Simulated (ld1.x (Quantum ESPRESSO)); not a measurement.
## Pseudopotential generation for selenium (Se): PAW, PBEsol, scalar-relativistic.

ld1.x (Quantum ESPRESSO) 7.5 was run on this input:

```
&input
   title='Se', zed=34., rel=1, dft='PBESOL', iswitch=3,
   config='[Ar] 3d10 4s2 4p4 4d-2',
   nld=3, rlderiv=1.85, eminld=-3.0, emaxld=5.0, deld=0.02
 /
 &inputp
   pseudotype=3, lpaw=.true., tm=.true., lloc=-2, rcloc=1.10,
   nlcc=.true., new_core_ps=.true., rcore=0.60,
   which_augfun='PSQ', rmatch_augfun_nc=.true.,
   file_pseudopw='Se.UPF', file_wfcaegen='ae.wfc', file_wfcncgen='nc.wfc', file_beta='beta', file_chi='chi', file_wfcusgen='us.wfc'
 /
6
4S  1  0   2.00   0.00  1.05  1.25  0.0
4S  1  0   0.00  -0.60  1.05  1.25  0.0
4P  2  1   4.00   0.00  1.35  1.70  0.0
4P  2  1   0.00   0.10  1.35  1.70  0.0
4D  3  2  -2.00   0.20  1.50  1.70  0.0
4D  3  2  -2.00   2.05  1.50  1.70  0.0
 &test
   configts(1)='4s2 4p4'
 /
```

Command:

```bash
ld1.x < Se.in > Se.out
```

Output (shortened: banner, matrices, multipoles, cross overlaps and the repeated all-electron block are left out):

```
[... start of the log left out ...]
     s(4S/4S) =  1.000000  <r> =   1.7946  <r2> =    3.7050  r(max) =   1.5085
     s(4P/4P) =  1.000000  <r> =   2.2971  <r2> =    6.2421  r(max) =   1.7970

     ------------------------ End of All-electron run ------------------------

     --------------------- Generating PAW atomic setup --------------------

      Generating local potential from pseudized AE potential:
      Matching radius rcloc =   1.1000
      Enforcing V''(0)=0 (lloc=-2)

      Local pseudo, rcloc= 1.104 Estimated cut-off energy=    25.99 Ry

      Computing core charge for nlcc:

       r > 0.61 : true rho core
      Core charge pseudized with two Bessel functions
      Integrated core pseudo-charge :  21.04
      Wfc-us  4S rcutus= 1.251  Estimated cut-off energy=    76.63 Ry
      Wfc-us  4S rcutus= 1.251  Estimated cut-off energy=    26.85 Ry
      Wfc-us  4P rcutus= 1.688  Estimated cut-off energy=    25.92 Ry
      Wfc-us  4P rcutus= 1.688  Estimated cut-off energy=    26.80 Ry
      Wfc-us  4D rcutus= 1.688  Estimated cut-off energy=    36.16 Ry
      Wfc-us  4D rcutus= 1.688  Estimated cut-off energy=    38.38 Ry

     Required augmentation: PSQ   radius:    1.700000

     Q pseudized with Bessel functions
     Expected ecutrho=     219.7200 due to l1=  0   l2=  2

 %%%%%%%%%%%%%%%%%%%%%%%%%%%%%%%%%%%%%%%%%%%%%%%%%%%%%%%%%%%%%%%%%%%%%%%%%%%%%%
     Error in routine new_paw_hamiltonian (1):
     negative rho
 %%%%%%%%%%%%%%%%%%%%%%%%%%%%%%%%%%%%%%%%%%%%%%%%%%%%%%%%%%%%%%%%%%%%%%%%%%%%%%

     stopping ...
```

The run stopped because the spherical valence density built from the smooth waves and the augmentation charge turned negative at some radius.

The run took about 0.18 s on one core of a shared server CPU.
